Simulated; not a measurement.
All-electron atom: Bh+ in [Rn] 5f14 6d4 7s2.

All-electron calculation, scalar-relativistic Kohn-Sham, TASK exchange with Perdew-Wang LDA correlation, spin-unpolarised, spherical densities, finite nucleus; meta-GGA in the generalised Kohn-Sham scheme; Fermi nuclear charge, rms radius 5.97 fm (estimated from 0.836 A^(1/3) + 0.57 fm). Program: a radial shooting solver on a logarithmic mesh with Libxc functionals.

Energy parts (hartree):
total: -41482.7790
kinetic: 52915.5137
electron-nucleus: -108748.7666
Hartree: 14970.3485
exchange-correlation: -619.8746

Orbitals (lengths in bohr, moments of r in powers of bohr; <r^-3> diverges for s and p1/2):
orbital	occ.	eigenvalue (hartree)	<r>	<r^-3>
1s	2	-6250.156	0.01069	-
2s	2	-1246.530	0.04484	-
2p	6	-966.1994	0.04413	93220
3s	2	-330.6018	0.1165	-
3p	6	-255.1118	0.1247	24090
3d	10	-204.5293	0.1147	2255
4s	2	-92.39106	0.2491	-
4p	6	-67.83426	0.2758	6865
4d	10	-48.49212	0.2847	602.6
4f	14	-29.82373	0.2721	140.4
5s	2	-23.07322	0.4979	-
5p	6	-15.01049	0.5711	1878
5d	10	-8.10218	0.6505	142.6
6s	2	-4.10170	1.055	-
6p	6	-2.05253	1.330	334.5
5f	14	-1.72634	0.8282	21.78
7s	2	-0.57690	2.643	-
6d	4	-0.47822	2.018	12.98

The highest occupied level is 6d at -13.013 eV. The electron density at the nucleus is 2.585e+07 e/bohr^3 (large components only). Summed over all electrons, <r^2> = 71.05 bohr^2, which gives a Langevin (diamagnetic) susceptibility term of -56.3 x 10^-6 cm^3/mol. For comparison, the ionisation energy in NIST's Atomic Spectra Database is 17.5 eV (semi-empirical). In exact Kohn-Sham theory the highest level is minus the ionisation energy, but local and semilocal functionals leave it too shallow, through self-interaction and a potential that decays too fast; potentials with the right tail come closer. The density falls to 0.001 e/bohr^3 at r = 4.32 bohr.

Beside tabulated values, note that spin-unpolarised runs miss the spin-polarisation part of the exchange energy of open shells, and scalar-relativistic runs lack spin-orbit coupling.

Timing: the calculation behind this needed 0.19 s of wall time on one thread of Intel Xeon Platinum 8375C. The host was shared with other jobs.
